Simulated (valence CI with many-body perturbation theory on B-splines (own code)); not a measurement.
Results of a calculation; reference values are marked as such.
Sensitivity of CI+MBPT for Lr XXXI

Method: configuration interaction combined with many-body perturbation theory (CI+MBPT): five valence electrons over a frozen Dirac-Fock core [Xe] 4f14, a basis of 6 s, 6 p, 5 d, 5 f, 1 g functions for each j, with the one-electron correlation potential Σ1 (screened to all orders), the two-electron term Σ2, the three-electron term Σ3, Breit, model QED; selected single and double excitations, second order for the rest, scaled by the run's own slope (own B-spline code, finite nucleus).

The last digits are not significant, and no measured levels were compared; by estimate large intervals hold to a few tenths of a per cent, small ones and those within an open d or f shell to about a per cent. Only levels of the ground parity were solved; by the run's estimate the other parity begins above the list, which can be wrong where configurations are misplaced.

The reference run has the lowest level (5d3/2^4 5d5/2) J=5/2 and an ionisation energy of 924.085 eV. Its largest variational space holds 9995 state functions.

Levels are named by their leading jj configuration (3d3/2^4 stands for four electrons in 3d with j = 3/2), which in mixed levels can hold well under half, so a name can repeat and another be missing. Letters in brackets count levels of one name in rising energy.

Changed runs:
A. highest l in the core sums 6 → 5; scale of Σ2 1 → 0.5
B. core polarisation of operators on → off
C. Davidson tolerance 2e-05 → 0.001
D. scale of Σ1 1 → 0 (bad on purpose)

Excitation energies of the reference run in cm⁻¹, and shifts in cm⁻¹:

```
                      Level  Reference       A  B     C       D
(5d3/2^3 5d5/2^2) J=5/2 [a]     152430    -706  0     0   -1693
(5d3/2^3 5d5/2^2) J=7/2 [a]     178513     -15  0     0   -1667
(5d3/2^3 5d5/2^2) J=3/2 [a]     181804    -577  0     0   -1668
   (5d3/2^3 5d5/2^2) J=11/2     185146    +721  0     0   -1678
    (5d3/2^3 5d5/2^2) J=9/2     194401    +580  0     0   -1690
(5d3/2^3 5d5/2^2) J=5/2 [b]     201604     +27  0     0   -1711
    (5d3/2^3 5d5/2^2) J=1/2     209116    -213  0     0   -1738
(5d3/2^3 5d5/2^2) J=7/2 [b]     211082    +516  0  -0.1   -1688
(5d3/2^3 5d5/2^2) J=3/2 [b]     248742    -639  0     0   -1749
(5d3/2^2 5d5/2^3) J=5/2 [a]     328982   -1422  0     0   -3323
(5d3/2^2 5d5/2^3) J=7/2 [a]     348622    -643  0     0   -3361
   (5d3/2^2 5d5/2^3) J=11/2     353058    +127  0     0   -3369
     Ionisation energy (eV)    924.085  -1.052  0     0  -2.228
```

No effect on these energies: B.

Run times: 5 timed runs behind this took 89 s to 1.7 min of wall time each (median 96 s), on one thread of Arm Neoverse V1. The hosts were shared with other jobs, which can slow a run.
